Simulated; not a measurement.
All-electron atom: Pa II in [Rn] 5f2 6d1 7s1 (not the ground configuration).

All-electron calculation, Dirac Kohn-Sham, BLYP, spin-unpolarised, spherical densities, finite nucleus; open shells fill j = l - 1/2 first; Fermi nuclear charge, rms radius 5.6995 fm. Program: a radial shooting solver on a logarithmic mesh with Libxc functionals.

Energy parts (eV):
part                       energy
total                  -742529.80
kinetic                 902949.96
electron-nucleus      -1909826.58
Hartree                 277136.83
exchange-correlation    -12790.00

Orbitals (lengths in bohr, moments of r in powers of bohr; <r^-3> diverges for s and p1/2):
| orbital | occ. | eigenvalue (eV) | <r^-3> |
|---|---|---|---|
| 1s1/2 | 2 | -112643.6 | - |
| 2s1/2 | 2 | -20956.23 | - |
| 2p1/2 | 2 | -20220.80 | - |
| 2p3/2 | 4 | -16594.94 | 33960 |
| 3s1/2 | 2 | -5273.123 | - |
| 3p1/2 | 2 | -4934.325 | - |
| 3p3/2 | 4 | -4101.442 | 8383 |
| 3d3/2 | 4 | -3555.046 | 1490 |
| 3d5/2 | 6 | -3385.021 | 1154 |
| 4s1/2 | 2 | -1336.738 | - |
| 4p1/2 | 2 | -1183.773 | - |
| 4p3/2 | 4 | -967.8641 | 2196 |
| 4d3/2 | 4 | -721.5238 | 364.9 |
| 4d5/2 | 6 | -681.6870 | 275.1 |
| 4f5/2 | 6 | -358.2242 | 67.25 |
| 4f7/2 | 8 | -347.9566 | 63.02 |
| 5s1/2 | 2 | -298.1732 | - |
| 5p1/2 | 2 | -239.2318 | - |
| 5p3/2 | 4 | -188.9456 | 509.2 |
| 5d3/2 | 4 | -102.3798 | 69.10 |
| 5d5/2 | 6 | -94.9706 | 51.37 |
| 5f5/2 | 2 | -8.0914 | 4.894 |
| 5f7/2 | 0 | -7.3924 | 4.418 |
| 6s1/2 | 2 | -50.8830 | - |
| 6p1/2 | 2 | -34.0445 | - |
| 6p3/2 | 4 | -25.8888 | 79.25 |
| 6d3/2 | 1 | -7.9177 | 5.129 |
| 6d5/2 | 0 | -7.3845 | 3.636 |
| 7s1/2 | 1 | -9.0189 | - |

The highest occupied level is 6d3/2 at -7.918 eV. Summed over all electrons, <r^2> = 81.27 bohr^2, which gives a Langevin (diamagnetic) susceptibility term of -64.4 x 10^-6 cm^3/mol. The electron density at the nucleus is 5.725e+06 e/bohr^3.

The calculation behind this took 0.19 s on one thread (processor not recorded).
